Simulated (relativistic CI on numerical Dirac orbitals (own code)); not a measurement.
# What each ingredient does to the levels of Ra63+

Base calculation: Dirac-Coulomb-Breit CI, KLI orbitals optimised for each configuration, a model potential for QED, unscaled Slater integrals.

Configuration list (outside the closed core [Ne]): 3s2.3p6.3d7, 3s2.3p5.3d8, 3s2.3p4.3d9, 3s.3p6.3d8, 3p6.3d9, 3s.3p5.3d9, 3s2.3p6.3d6.4s, 3s2.3p6.3d6.4p, 3s2.3p4.3d8.4s, 3s2.3p6.3d6.4d, 3s2.3p4.3d8.4p, 3s2.3p5.3d7.4s, 3s2.3p6.3d6.4f, 3s2.3p5.3d7.4p, 3s2.3p6.3d5.4s2, 3s.3p6.3d7.4s. Levels of other configurations are missing.

Variants: (1) P86 correlation estimate; (2) Breit term removed. Shifts of the energy above 3s2.3p6.3d7 4F_9/2, in eV, for the lowest level and the first level of each name with at least 55 % of one term (blank where a level changes its place among those of its configuration and J or its character, or is not in the variant):

| Level | Base | Δ(1) | Δ(2) |
| --- | --- | --- | --- |
| 3s2.3p6.3d7 4F_9/2 | 0.00 | 0.00 | 0.00 |
| 3s2.3p6.3d7 4F_7/2 | 153.89 | 0.00 | +2.00 |
| 3s2.3p6.3d7 2H_11/2 | 171.86 | 0.00 | +4.93 |
| 3s2.3p6.3d7 2F_7/2 | 182.02 | 0.00 | +2.81 |
| 3s2.3p6.3d7 2F_5/2 | 186.85 | 0.00 | +1.71 |
| 3s2.3p6.3d7 2D_3/2 | 210.89 | 0.00 | +0.32 |
| 3s2.3p6.3d7 4F_5/2 | 316.21 | 0.00 | +4.24 |
| 3s2.3p6.3d7 2H_9/2 | 326.84 | 0.00 | +6.89 |
| 3s2.3p5.3d8 4G°_11/2 | 587.34 | +0.37 | +5.59 |
| 3s2.3p5.3d8 2D°_5/2 | 602.36 | +0.37 | +3.71 |
| 3s2.3p5.3d8 4F°_9/2 | 611.31 | +0.37 | +5.04 |
| 3s2.3p5.3d8 2P°_3/2 | 645.68 | +0.37 | +2.01 |
| 3s2.3p5.3d8 4G°_9/2 | 751.18 | +0.37 | +7.95 |
| 3s2.3p5.3d8 2H°_11/2 | 776.80 | +0.37 | +9.53 |
| 3s2.3p5.3d8 2G°_9/2 | 801.57 | +0.37 | +8.95 |
| 3s2.3p5.3d8 2F°_5/2 | 817.74 | +0.37 |  |
| 3s2.3p5.3d8 4D°_1/2 | 942.57 | +0.37 | +9.44 |
| 3s2.3p4.3d9 4F_9/2 | 1222.93 | +0.69 | +9.68 |
| 3s2.3p4.3d9 2P_1/2 | 1235.15 | +0.69 | +8.30 |
| 3s2.3p4.3d9 2D_5/2 | 1259.26 | +0.69 | +7.85 |

At this charge energies of transitions that change n are usually good to better than 1 %, and those within a shell (Δn = 0) to a few per cent.

Ionisation energy from the two ground configurations alone: base 7055.8 eV; P86 correlation estimate 7058.02 eV; Breit term removed 7060.39 eV. The NIST ASD value (theoretical) is 7056 eV.

LS names give the leading component of a level, which can be under half, so a name can repeat, a term be missing and a line seem to break the LS rules.

Timing: 3 timed runs behind this took 2 to 2.5 s of wall time each, on one thread (processor not recorded).
